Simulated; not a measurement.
Reaction (ligand exchange at a W–O bond): `C[O][W](=[O])([OH])([OH])[F]` + H–F → `[O]=[W]([OH])([OH])([F])[F]` + CH₃OH

Computed with an electronic-structure code on PBE0-D4/def2-TZVP structures; ΔE is electronic, products minus reactants. CCSD(T)/CBS adds triple-zeta CCSD(T) − MP2 to the extrapolated MP2 energy (def2 sets, frozen cores). This one scheme is used for every species. Functionals use def2-TZVPP. B3LYP here is the variant with VWN-RPA as its local correlation; programs differ in this. def2 core potentials past Kr. For W outer-core shells are correlated without core-valence functions, which leaves a few kJ/mol of doubt a bond. Each species was taken in one conformer, which may not be the lowest.

```tsv
level	ΔE (kJ/mol)	difference from CCSD(T)/CBS
PBE-D4	-9.3	-10.0
PBE0-D4	-7.3	-8.0
B3LYP-D4	-7.0	-7.7
ωB97M-V	-12.7	-13.4
B2PLYP	-8.2	-8.9
PBE	-15.0	-15.7
r2SCAN	-12.9	-13.6
B3LYP	-16.0	-16.7
HF/def2-QZVPP	-21.3	-22.0
MP2/def2-QZVPP	5.6	4.9
CCSD(T)/CBS	0.7	0
```

Largest T1 diagnostic among the species: 0.021, so the coupled-cluster value is less sure than usual.

The D4 term adds +9.0 kJ/mol with B3LYP and +5.2 kJ/mol with PBE0; it sums over pairs of atoms, weighted by their polarisabilities, and B3LYP, whose exchange is more repulsive, gets the larger term. In def2-TZVPP, CCSD(T) changes the Hartree–Fock value by +20.6 kJ/mol (the triples alone add +3.6 kJ/mol) and MP2 changes it by +26.0 kJ/mol.

CCSD(T)/CBS has its own doubt, a few kJ/mol and more with outer-core shells, so smaller differences from it don't rank the levels.

Wall-clock times of runs on species here (2 to 12 atoms): PBE0-D4/def2-TZVPP single point (4 runs), 0.15 to 3.6 s each on 2 to 4 threads, plus one NVIDIA H100 GPU for one of the runs; CCSD(T)/def2-QZVPP single point (2 runs), 0.75 to 87 s each on 2 threads. The processor was AMD EPYC 7R13 (where recorded). Some hosts and some GPUs were shared with other jobs. The program was a development build.
